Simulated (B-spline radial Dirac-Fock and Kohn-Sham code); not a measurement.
## Scattering functions of Cm⁴⁷⁺

System: Cm⁴⁷⁺ in the configuration [Kr] 4d10 4f3.

Model: configuration-average Dirac-Fock orbitals. Program: a radial finite-basis atomic code. f₀ is the Fourier transform of the spherical electron density, S the Waller-Hartree incoherent function, and s = sin θ/λ. The electron scattering factor follows from the Mott-Bethe formula f_e = 0.023934 Å⁻¹·(Z − f₀)/s².

| s (Å⁻¹) | f₀ | S | f_e (Å) |
| --- | --- | --- | --- |
| 0 | 49.000 | 0.000 | – |
| 0.06 | 48.933 | 0.052 | 312.920 |
| 0.08 | 48.880 | 0.093 | 176.213 |
| 0.09 | 48.849 | 0.117 | 139.324 |
| 0.12 | 48.731 | 0.208 | 78.564 |
| 0.15 | 48.581 | 0.324 | 50.441 |
| 0.19 | 48.331 | 0.517 | 31.604 |
| 0.23 | 48.024 | 0.752 | 21.706 |
| 0.29 | 47.462 | 1.179 | 13.813 |
| 0.37 | 46.534 | 1.877 | 8.648 |
| 0.46 | 45.269 | 2.812 | 5.738 |
| 0.58 | 43.272 | 4.251 | 3.751 |
| 0.73 | 40.404 | 6.249 | 2.497 |
| 0.92 | 36.443 | 8.901 | 1.684 |
| 1.15 | 31.615 | 12.042 | 1.165 |
| 1.45 | 25.987 | 15.799 | 0.797 |
| 1.82 | 20.757 | 19.885 | 0.544 |
| 2.28 | 16.730 | 24.248 | 0.365 |
| 2.86 | 13.820 | 28.637 | 0.240 |
| 3.6 | 11.039 | 32.660 | 0.157 |
| 4.51 | 8.124 | 36.104 | 0.103 |
| 5.67 | 5.853 | 39.226 | 0.067 |
| 7.11 | 4.644 | 41.926 | 0.043 |

f₀ starts at the number of electrons, 49, and has fallen to half at s ≈ 1.56 Å⁻¹. The sum of ⟨r²⟩ over the electrons is 2.542 bohr². For an ion f_e diverges as s goes to zero, because of the net charge.

Values without a named source are computed, but for edge energies of neutral atoms, which are taken from tables.
